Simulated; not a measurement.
Reactions of FH$_{6}$NOSi$_{2}$ (`N[SiH](F)[SiH2]O`).

Program: an electronic-structure code. Geometries: PBE0-D4/def2-TZVP. ΔE: electronic, gas phase. CBS: MP2 limit from def2 TZ/QZ plus the TZ coupled-cluster correction, frozen cores. This one scheme is used for every species. Functionals use def2-TZVPP. Each species was taken in one conformer, which may not be the lowest.

| reaction | PBE0-D4 (eV) | MP2/CBS(def2) (eV) | ωB97X-V (eV) | HF/CBS(def2) (eV) |
| --- | --- | --- | --- | --- |
| `N[SiH](F)[SiH2]O` + `CNC` → `CN(C)[SiH](N)F` + `O[SiH3]` | -0.82 | -1.06 | -0.91 | -1.05 |
| `N[SiH](F)[SiH2]O` + BH₃ → `B[SiH2][SiH](N)F` + H₂O | 0.70 | 0.92 | 0.89 | 1.18 |
| `N[SiH](F)[SiH2]O` + `N[SiH2]N[SiH2]O` → `N[SiH2]N[SiH](N)F` + `O[SiH2][SiH2]O` | -0.13 | -0.11 | -0.12 | -0.06 |
| `N[SiH](F)[SiH2]O` + `CS[SiH](N)Cl` → `N[Si@H](F)S[Si@@H](N)Cl` + `C[SiH2]O` | -1.46 | -1.64 | -1.47 | -1.55 |
| `N[SiH](F)[SiH2]O` → `N[Si]F` + `O[SiH3]` | 1.37 | 1.29 | 1.31 | 1.03 |
| `N[SiH](F)[SiH2]O` + `CB(Cl)Cl` → `O[SiH2][SiH](F)Cl` + `CB(N)Cl` | -0.84 | -0.82 | -0.82 | -0.89 |
| `N[SiH](F)[SiH2]O` + `CC(=O)[SiH3]` → `O[SiH2][SiH2]F` + `CC(=O)[SiH2]N` | 0.22 | 0.20 | 0.20 | 0.11 |
| `N[SiH](F)[SiH2]O` + HCl → `O[SiH2][SiH](F)Cl` + NH₃ | -0.42 | -0.43 | -0.39 | -0.40 |
| `N[SiH](F)[SiH2]O` + H₂ → `O[SiH2][SiH2]F` + NH₃ | 0.51 | 0.59 | 0.51 | 0.33 |
| `N[SiH](F)[SiH2]O` → `N[SiH2]F` + `O[SiH]` | 1.90 | 1.80 | 1.82 | 1.52 |

(1) Give the CCSD(T)/CBS values in the same order. (An estimate is asked.)

Largest T1 diagnostic: 0.016, for `O[SiH]`.

Answers

(1) Computed: -0.97, 0.84, -0.12, -1.53, 1.21, -0.82, 0.20, -0.40, 0.52, 1.70 eV.

Wall times of runs on species here (2 to 15 atoms): PBE0-D4/def2-TZVPP single point (25 runs), 0.05 to 12 s each on 2 to 4 threads, plus one NVIDIA H100 GPU for 3 of the runs; PBE0-D4/def2-TZVP vibrational analysis (18 runs), 0.15 s to 4.3 min each on 2 to 4 threads. They ran on various AMD EPYC, Arm Neoverse and Intel Xeon processors (where recorded). Some hosts and some GPUs were shared, and the program was a development build.
